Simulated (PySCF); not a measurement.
# Telling isomers of C8H14OSi apart by NMR

All values are calculated (PySCF): structure optimised with GFN2-xTB, GIAO PBE0/pcSseg-1 shieldings. No solvent model, fast rotation and ring inversion assumed for equivalent nuclei, one computed conformer, non-relativistic.

References, each an isolated molecule treated in the same way: ¹H (σ = 31.72 ppm) and ¹³C (σ = 186.93 ppm) vs TMS. Where no couplings were computed, multiplicities follow the n + 1 count of equivalent neighbours, and m marks all less simple cases (inequivalent or close neighbours, rings, F or P nearby). Shifts are as computed. Against solution values, carbons near 30 ppm lie about +3 ppm off and those near 130 ppm about +5 ppm. Of 1211 compounds with measured shifts, 218 miss one by over three times the rms of a fit or turn the order of signals round; such compounds aren't used in these exercises.

(1) Tabulate the signals of `C=CCC(=O)/C=C/[SiH](C)C`, `CC(C)(C)c1coc([SiH3])c1`, `C=C(C)[C@@]1([SiH3])C[C@H]1C(C)=O`, `CC#C[SiH2]OC/C=C/CC` and their relative energies.

(2) What is the quickest way to tell CC(C)(C)c1coc([SiH3])c1 from C=C(C)[C@@]1([SiH3])C[C@H]1C(C)=O?

(3) What is the quickest way to tell C=CCC(=O)/C=C/[SiH](C)C from CC#C[SiH2]OC/C=C/CC?

(4) What is the quickest way to tell C=C(C)[C@@]1([SiH3])C[C@H]1C(C)=O from CC#C[SiH2]OC/C=C/CC?

Results:

(1) 
| SMILES | carbon types | δC | δH | E rel. (kcal/mol) |
| --- | --- | --- | --- | --- |
| C=CCC(=O)/C=C/[SiH](C)C | 1×C 3×CH 2×CH2 2×CH3 | 196.6, 156.6, 146.3, 141.8, 127.6, 56.2, -2.5 | 7.75 (m, 1H), 7.07 (d, 1H), 6.02 (m, 1H), 5.69 (m, 1H), 5.57 (m, 1H), 4.59 (m, 1H), 3.17 (d, 2H), 0.21 (d, 6H) | 4.5 |
| CC(C)(C)c1coc([SiH3])c1 | 3×C 2×CH 3×CH3 | 153.8, 148.3, 143.9, 130.3, 32.7, 32.0 | 7.58 (m, 1H), 7.12 (m, 1H), 4.44 (s, 3H), 1.30 (s, 9H) | 0.0 |
| C=C(C)[C@@]1([SiH3])C[C@H]1C(C)=O | 3×C 1×CH 2×CH2 2×CH3 | 209.2, 151.5, 123.1, 36.1, 33.7, 29.4, 25.3, 21.3 | 5.24 (br s, 1H), 4.70 (br s, 1H), 3.97 (s, 3H), 2.30 (s, 3H), 2.12 (m, 1H), 1.88 (s, 3H), 1.45 (m, 1H), 0.84 (m, 1H) | 20.3 |
| CC#C[SiH2]OC/C=C/CC | 2×C 2×CH 2×CH2 2×CH3 | 142.5, 137.5, 113.0, 84.6, 69.1, 32.0, 17.3, 5.9 | 6.05 (m, 1H), 5.87 (m, 1H), 4.97 (s, 2H), 4.32 (d, 2H), 2.12 (m, 2H), 2.08 (s, 3H), 1.09 (t, 3H) | 19.1 |

Energies are electronic energies at PBE0/pcSseg-1 on these geometries, without zero-point or thermal terms, each for the one conformer computed, which needn't be the lowest.

(2) Count the carbon signals: 6 against 8. The first has an aromatic CH next to the ring oxygen at 148.3 ppm, the second a terminal =CH2 carbon at 123.1 ppm. Their most deshielded carbons lie at 153.8 and 209.2 ppm. In the proton spectra the most deshielded non-exchanging signals are 7.58 (m, 1H) and 5.24 (br s, 1H).

(3) Count the carbon signals: 7 against 8. The first has a ketone carbonyl carbon (C) at 196.6 ppm, the second an alkyne carbon (C) at 113.0 ppm. Their most deshielded carbons lie at 196.6 and 142.5 ppm. In the proton spectra the most deshielded non-exchanging signals are 7.75 (m, 1H) and 6.05 (m, 1H).

(4) Both give the same number of carbon signals, but DEPT or the intensities differ. The first has a ketone carbonyl carbon (C) at 209.2 ppm, the second an alkene CH at 142.5 ppm. In the proton spectra the most deshielded non-exchanging signals are 5.24 (br s, 1H) and 6.05 (m, 1H).

Run times: 4 timed runs behind this (PBE0/pcSseg-1 NMR shielding; inputs of 24 atoms) took 2.1 to 3.4 min of wall time each, on one thread of various Arm Neoverse and Intel Xeon processors. The hosts were shared with other jobs, which can slow a run.
